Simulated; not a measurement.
The first iterations of a band of C2H6Zn + H2 (11 atoms, charge 0, multiplicity 1).

Theory: RKS CAM-B3LYP-D4/def2-mTZVP.

```json
{"movable images": "5", "climbing image": "yes", "spring": "5.0 eV/Å²", "optimiser": "quadratic models (default)", "start path": "through a guess of the saddle point", "force threshold": "0.05 eV/Å", "iteration limit": "60", "end points": "relaxed"}
```

Image 0:

```xyz
11
Properties=species:S:1:pos:R:3
Zn 0.231 -0.211 0.157
C 0.296 -0.270 2.098
H -0.660 -0.588 2.520
H 1.057 -0.965 2.457
H 0.527 0.711 2.519
C 0.157 -0.143 -1.782
H 0.436 -1.097 -2.231
H -0.849 0.100 -2.130
H 0.832 0.616 -2.182
H -2.427 2.173 0.839
H -1.993 1.780 1.298
```

Image 6:

```xyz
11
Properties=species:S:1:pos:R:3
Zn -1.248 1.089 -0.720
C 0.015 -0.051 2.280
H 0.193 -0.522 3.245
H 0.202 -0.773 1.487
H 0.687 0.799 2.164
C 0.066 -0.004 -1.640
H -0.115 -1.067 -1.471
H 0.050 0.162 -2.719
H 1.077 0.213 -1.290
H -2.305 1.965 -0.007
H -1.017 0.294 2.235
```

| iteration | highest image above the first end (eV) | largest band force component (eV/Å) |
| --- | --- | --- |
| 1 | 5.628 | 12.916 |
| 2 | 1.807 | 2.647 |
| 3 | 1.901 | 1.083 |
| 4 | 2.150 | 0.978 |
| 5 | 1.650 | 2.337 |

**Question.** Does the band converge within its limit, and where does its top end?

**Answer.** It converged. It ended after 17 iterations with the highest image 1.954 eV above the first end. Neighbouring images differ by up to 1.9 eV, so the band resolves the path poorly. A vibrational analysis at the climbing image gives 2 clearly imaginary modes (1664i, 95i cm⁻¹): a point of higher order. A lower path may pass nearby, or the ends, which weren't checked, may share the extra mode. The orbitals stay closed-shell, which can raise the energy where a bond breaks towards radicals; this wasn't checked here.

Run time: 2.6 min on 4 threads of Arm Neoverse V1, on a shared host, peak memory 0.24 GiB.
